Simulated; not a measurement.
Geometry (Å), basis def2-TZVP:
```xyz
3

Sb     0.03099     0.01569     1.14005
I      0.94812    -1.83313    -0.56104
I     -0.98712     1.81306    -0.55847
```

Output of a run of the program:

```
Functional definition: B3LYP
integrals: 0.08 GiB planned
1258 factors; their error is unknown
mean field: 0.71 GiB planned
mean field evaluation 1: about -22738.6037 eV, gradient 2.7e1 eV
mean field evaluation 2: about -22727.3714 eV, gradient 6.4e1 eV
mean field evaluation 4: about -22740.8981 eV, gradient 3.2e0 eV
mean field evaluation 8: about -22741.5059 eV, gradient 8.9e-1 eV
mean field evaluation 16: about -22741.5065 eV, gradient 3.9e-4 eV
mean field -22741.50646209 eV, -835.7349477352 hartree, gradient 4.1e-5 eV, S^2 0.000000; 0 other end points of the search recorded, 0 dependent functions left out
the calculation of the forces begins
reference -22741.50667871 eV, -835.7349556957 hartree; 36, 36 occupied and 114, 114 virtual orbitals, 1258 factors
relax step   1: F+E_penalty+E_count = -22741.80701417 eV  Δ(F+E_penalty+E_count) = +0.000e0 eV  max|allowed force component| = 5.585e-1 eV/Å  Δτ_max = 0.0000 Å  (33 SCF iters, accepted)
these checks for a lower state are left out or cut short: starts, cluster_reference, orbital_swaps, neighbouring_geometries, increment
integrals: 0.08 GiB planned
1258 factors; their error is unknown
mean field: 0.71 GiB planned
mean field -22741.51669043 eV, -835.7353236197 hartree, gradient 1.1e-5 eV, S^2 0.000000; 0 other end points of the search recorded, 0 dependent functions left out
the calculation of the forces begins
reference -22741.51690644 eV, -835.7353315580 hartree; 36, 36 occupied and 114, 114 virtual orbitals, 1258 factors
relax step   2: F+E_penalty+E_count = -22741.81629779 eV  Δ(F+E_penalty+E_count) = -9.284e-3 eV  max|allowed force component| = 3.641e-1 eV/Å  Δτ_max = 0.0695 Å  (36 SCF iters, accepted)
these checks for a lower state are left out or cut short: starts, cluster_reference, orbital_swaps, neighbouring_geometries, increment
integrals: 0.08 GiB planned
1258 factors; their error is unknown
mean field: 0.71 GiB planned
mean field evaluation 32: about -22741.5226 eV, gradient 4.7e-3 eV
mean field -22741.52257302 eV, -835.7355398007 hartree, gradient 6.6e-6 eV, S^2 0.000000; 0 other end points of the search recorded, 0 dependent functions left out
the calculation of the forces begins
reference -22741.52278926 eV, -835.7355477476 hartree; 36, 36 occupied and 114, 114 virtual orbitals, 1258 factors
relax step   3: F+E_penalty+E_count = -22741.82254016 eV  Δ(F+E_penalty+E_count) = -6.242e-3 eV  max|allowed force component| = 3.229e-3 eV/Å  Δτ_max = 0.0264 Å  (37 SCF iters, accepted)
these checks for a lower state are left out or cut short: starts, cluster_reference, orbital_swaps, neighbouring_geometries, increment
integrals: 0.08 GiB planned
1258 factors; their error is unknown
mean field: 0.71 GiB planned
mean field -22741.52251911 eV, -835.7355378197 hartree, gradient 6.6e-6 eV, S^2 0.000000; 0 other end points of the search recorded, 0 dependent functions left out
the calculation of the forces begins
reference -22741.52273535 eV, -835.7355457665 hartree; 36, 36 occupied and 114, 114 virtual orbitals, 1258 factors
relax step   4: F+E_penalty+E_count = -22741.82254305 eV  Δ(F+E_penalty+E_count) = -2.890e-6 eV  max|allowed force component| = 1.166e-3 eV/Å  Δτ_max = 0.0007 Å  (38 SCF iters, accepted)
integrals: 0.08 GiB planned
1258 factors; their error is unknown
mean field: 0.71 GiB planned
mean field evaluation 64: about -22741.5225 eV, gradient 4.8e-3 eV
mean field -22741.52251911 eV, -835.7355378197 hartree, gradient 6.6e-6 eV, S^2 0.000000; 1 other end points of the search recorded, 0 dependent functions left out
the calculation of the forces begins
reference -22741.52273535 eV, -835.7355457665 hartree; 36, 36 occupied and 114, 114 virtual orbitals, 1258 factors
Total energy: -22741.82275929 eV, -835.7465714428 hartree
Atom 0 at     0.029755     0.014996     1.097615 Å, force    -0.000009    -0.000004    -0.000303 eV/Å
Atom 1 at     0.953337    -1.841452    -0.539808 Å, force    -0.000613     0.001166     0.000152 eV/Å
Atom 2 at    -0.991108     1.822077    -0.537271 Å, force     0.000622    -0.001162     0.000151 eV/Å
Dipole moment:     0.012116     0.006149     0.407567 e Å
```

### Question
Write an input that produces this run.

### Answer
One answer among several that fit: 
Input:
```yaml
crystal:
  periodic: [false, false, false]
  atoms:
    - {symbol: Sb, position_ang: [0.03098809, 0.01569044, 1.14004921]}
    - {symbol: I, position_ang: [0.94811999, -1.83313235, -0.56104386]}
    - {symbol: I, position_ang: [-0.98712322, 1.81306302, -0.55846997]}
basis:
  gaussian:
    orbitals: def2-TZVP
hamiltonian:
  xc: b3lyp
  dispersion: d3bj
total_charge: 1
relax: {f_tol: 0.002, max_steps: 150}
```
